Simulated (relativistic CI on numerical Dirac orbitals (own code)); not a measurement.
Forbidden transitions in Hs⁵¹⁺

Computed by Dirac-Coulomb-Breit CI, KLI orbitals optimised for each configuration, a model potential for QED, unscaled Slater integrals (own radial code, finite nucleus).

Configuration list (outside the closed core [Ar] 3d10): 4s2 4p6 4d10 4f11, 4s2 4p6 4d9 4f12, 4s2 4p6 4d10 4f10 5s, 4s2 4p6 4d8 4f13, 4s2 4p6 4d10 4f9 5s2, 4s2 4p5 4d10 4f12, 4s2 4p6 4d10 4f10 5p, 4s2 4p6 4d10 4f9 5s 5p, 4s2 4p6 4d9 4f11 5s, 4s2 4p6 4d10 4f10 5d, 4s2 4p4 4d10 4f13, 4s2 4p6 4d9 4f10 5s2, 4s 4p6 4d10 4f12, 4s2 4p6 4d10 4f9 5p2, 4s2 4p5 4d9 4f13, 4s2 4p6 4d10 4f10 6s, 4p6 4d10 4f13, 4s 4p6 4d9 4f13, 4s 4p5 4d10 4f13, 4s 4p6 4d10 4f11 5s, 4p6 4d10 4f12 5s, 4p6 4d10 4f12 5p, 4p6 4d10 4f11 5s2. Levels of other configurations are missing.

```
λ vac (nm)                            Lower                            Upper  Type   A (s⁻¹)  E lower (cm⁻¹)  E upper (cm⁻¹)
    29.541   4s2 4p6 4d10 4f11 4I°_13/2 [7]  4s2 4p6 4d10 4f11 2K°_13/2 [30]    M1  7.56e+04          240577          579093
    32.583   4s2 4p6 4d10 4f11 4I°_15/2 [1]  4s2 4p6 4d10 4f11 2K°_15/2 [11]    M1  1.96e+05               0          306911
    32.643    4s2 4p6 4d10 4f11 2F°_7/2 [6]   4s2 4p6 4d10 4f11 2G°_7/2 [23]    M1  6.30e+04          165633          471981
    32.765  4s2 4p6 4d10 4f11 2K°_15/2 [11]  4s2 4p6 4d10 4f11 2L°_15/2 [31]    M1  1.78e+05          306911          612111
    33.414   4s2 4p6 4d10 4f11 2H°_11/2 [3]  4s2 4p6 4d10 4f11 2I°_11/2 [17]    M1  1.18e+05           64823          364095
    34.109   4s2 4p6 4d10 4f11 4G°_9/2 [13]   4s2 4p6 4d10 4f11 2F°_7/2 [32]    M1  5.02e+05          328906          622087
    34.207    4s2 4p6 4d10 4f11 2H°_9/2 [8]   4s2 4p6 4d10 4f11 2G°_7/2 [29]    M1  1.43e+05          283815          576151
    36.195   4s2 4p6 4d10 4f11 4F°_7/2 [10]   4s2 4p6 4d10 4f11 2G°_7/2 [29]    M1  8.64e+04          299868          576151
    36.740  4s2 4p6 4d10 4f11 2K°_15/2 [11]  4s2 4p6 4d10 4f11 2K°_13/2 [30]    M1  1.79e+05          306911          579093
    36.809   4s2 4p6 4d10 4f11 4F°_7/2 [10]   4s2 4p6 4d10 4f11 4F°_5/2 [27]    M1  3.91e+05          299868          571542
    37.588   4s2 4p6 4d10 4f11 4S°_3/2 [12]   4s2 4p6 4d10 4f11 4F°_3/2 [28]    M1  3.77e+05          307454          573498
    37.740   4s2 4p6 4d10 4f11 4I°_13/2 [7]  4s2 4p6 4d10 4f11 4I°_11/2 [24]    M1  6.60e+05          240577          505545
    37.867   4s2 4p6 4d10 4f11 2H°_11/2 [3]   4s2 4p6 4d10 4f11 4G°_9/2 [13]    M1  2.70e+05           64823          328906
    38.307    4s2 4p6 4d10 4f11 2P°_3/2 [4]   4s2 4p6 4d10 4f11 2D°_5/2 [14]    M1  1.26e+05           74472          335518
    39.231    4s2 4p6 4d10 4f11 2G°_9/2 [2]   4s2 4p6 4d10 4f11 4F°_7/2 [10]    M1  3.16e+05           44971          299868
    39.824    4s2 4p6 4d10 4f11 2H°_9/2 [8]   4s2 4p6 4d10 4f11 4I°_9/2 [25]    M1  3.02e+05          283815          534921
    39.889    4s2 4p6 4d10 4f11 2G°_9/2 [2]   4s2 4p6 4d10 4f11 4G°_11/2 [9]    M1  4.59e+04           44971          295666
    40.471    4s2 4p6 4d10 4f11 2D°_5/2 [5]   4s2 4p6 4d10 4f11 2F°_5/2 [21]    M1  7.54e+04          133256          380348
    40.502    4s2 4p6 4d10 4f11 2D°_5/2 [5]   4s2 4p6 4d10 4f11 4D°_7/2 [20]    M1  1.09e+05          133256          380156
    41.495    4s2 4p6 4d10 4f11 2D°_5/2 [5]   4s2 4p6 4d10 4f11 4D°_3/2 [19]    M1  3.03e+05          133256          374251
    41.567   4s2 4p6 4d10 4f11 4I°_15/2 [1]   4s2 4p6 4d10 4f11 4I°_13/2 [7]    M1  4.26e+05               0          240577
    41.725  4s2 4p6 4d10 4f11 2L°_17/2 [18]  4s2 4p6 4d10 4f11 2L°_15/2 [31]    M1  1.47e+05          372445          612111
    41.796   4s2 4p6 4d10 4f11 4G°_11/2 [9]   4s2 4p6 4d10 4f11 4I°_9/2 [25]    M1  2.10e+05          295666          534921
    41.868    4s2 4p6 4d10 4f11 2G°_9/2 [2]    4s2 4p6 4d10 4f11 2H°_9/2 [8]    M1  2.03e+05           44971          283815
    42.922    4s2 4p6 4d10 4f11 2P°_3/2 [4]   4s2 4p6 4d10 4f11 4S°_3/2 [12]    M1  2.56e+05           74472          307454
    43.319   4s2 4p6 4d10 4f11 2H°_11/2 [3]   4s2 4p6 4d10 4f11 4G°_11/2 [9]    M1  9.14e+04           64823          295666
    45.664   4s2 4p6 4d10 4f11 2H°_11/2 [3]    4s2 4p6 4d10 4f11 2H°_9/2 [8]    M1  8.83e+04           64823          283815
    46.573    4s2 4p6 4d10 4f11 2F°_7/2 [6]   4s2 4p6 4d10 4f11 2F°_5/2 [21]    M1  2.10e+05          165633          380348
    46.615    4s2 4p6 4d10 4f11 2F°_7/2 [6]   4s2 4p6 4d10 4f11 4D°_7/2 [20]    M1  7.47e+04          165633          380156
    47.647   4s2 4p6 4d10 4f11 4G°_11/2 [9]  4s2 4p6 4d10 4f11 4I°_11/2 [24]    M1  5.06e+04          295666          505545
```

Terms are leading LS components. Brackets give the number of a level in order of energy, since labels repeat. The list gives strong lines, with weight on those to low levels, among the lowest 400 of 9927 levels, so that lines to higher ones, which can be the strongest, are missing. Levels whose partners in the same complex of configurations lie outside the list can be far off, and so can their lines. Rates are taken at the computed energies, electric ones in the length gauge.

At this charge energies of transitions that change n are usually good to better than 1 %, and those within a shell (Δn = 0) to a few per cent.

LS names give the leading component of a level, which can be under half, so a name can repeat, a term be missing and a line seem to break the LS rules.

The calculation behind this took 17 s of wall time on one thread (processor not recorded).
